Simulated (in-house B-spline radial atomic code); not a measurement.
# Bh⁺: [Rn] 5f14 6d3 7s2 9g1 (an excited or competing configuration)

Method: Dirac-Hartree-Fock, average of configuration, Fermi nucleus of rms radius 5.97332 fm. Calculated with an all-electron radial atomic-structure program (B-spline basis).

Effective charges: Z_r = [3n² - l(l+1)]/(2<r>) from the radius, Z_e = n√(-2ε) from the energy, and Slater's rules. Values are occupation-weighted means over j. An effective charge above Z reflects the relativistic contraction of the inner shells.

| shell | electrons | ε (eV) | <r> (bohr) | Z_r | Z_e | Slater |
| --- | --- | --- | --- | --- | --- | --- |
| 1s | 2 | -170260 | 0.0107 | 140.23 | 111.87 | 106.70 |
| 2s | 2 | -34075 | 0.04393 | 136.58 | 100.09 | 102.85 |
| 2p | 6 | -27446 | 0.04292 | 116.50 | 89.83 | 102.85 |
| 3s | 2 | -9122.5 | 0.1157 | 116.73 | 77.68 | 95.75 |
| 3p | 6 | -7292 | 0.1223 | 102.21 | 69.45 | 95.75 |
| 3d | 10 | -5663.5 | 0.1147 | 91.55 | 61.21 | 85.85 |
| 4s | 2 | -2599.5 | 0.2486 | 96.52 | 55.29 | 79.25 |
| 4p | 6 | -1988.7 | 0.2716 | 84.68 | 48.36 | 79.25 |
| 4d | 10 | -1382.9 | 0.2841 | 73.92 | 40.33 | 67.85 |
| 4f | 14 | -859.24 | 0.2719 | 66.20 | 31.79 | 56.45 |
| 5s | 2 | -673.22 | 0.5007 | 74.90 | 35.17 | 49.35 |
| 5p | 6 | -468.59 | 0.5662 | 64.46 | 29.34 | 49.35 |
| 5d | 10 | -254.06 | 0.6533 | 52.81 | 21.61 | 35.85 |
| 6s | 2 | -133.52 | 1.062 | 50.84 | 18.80 | 17.35 |
| 6p | 6 | -76.868 | 1.308 | 40.51 | 14.26 | 17.35 |
| 5f | 14 | -68.42 | 0.8258 | 38.15 | 11.21 | 24.45 |
| 6d | 3 | -27.188 | 1.923 | 26.52 | 8.48 | 6.30 |
| 7s | 2 | -25.273 | 2.611 | 28.15 | 9.54 | 5.30 |
| 9g | 1 | -0.67238 | 55.69 | 2.00 | 2.00 | - |

The least bound orbital is 9g7/2 at -0.6724 eV, and it is also the most diffuse (<r> = 55.69 bohr). The part-filled 6d shell lies below the filled 7s shell in orbital energy.

Spin-orbit splittings of the orbital energies (j = l + 1/2 above j = l - 1/2 when positive): 2p 8397 eV, 3p 2024 eV, 3d 363.2 eV, 4p 571.5 eV, 4d 97.14 eV, 4f 27.67 eV, 5p 155.4 eV, 5d 23.13 eV, 6p 30.6 eV, 5f 4.303 eV, 6d 1.682 eV, 9g -1.424e-05 eV.

For the 1s electron the small component carries 18.3 % of the norm, the zero-frequency Breit interaction raises the level by 883.1 eV, self-energy by 672.7 eV, and vacuum polarisation lowers it by 215.9 eV.

The run behind this took 9.7 s (wall time) on one thread (processor not recorded).
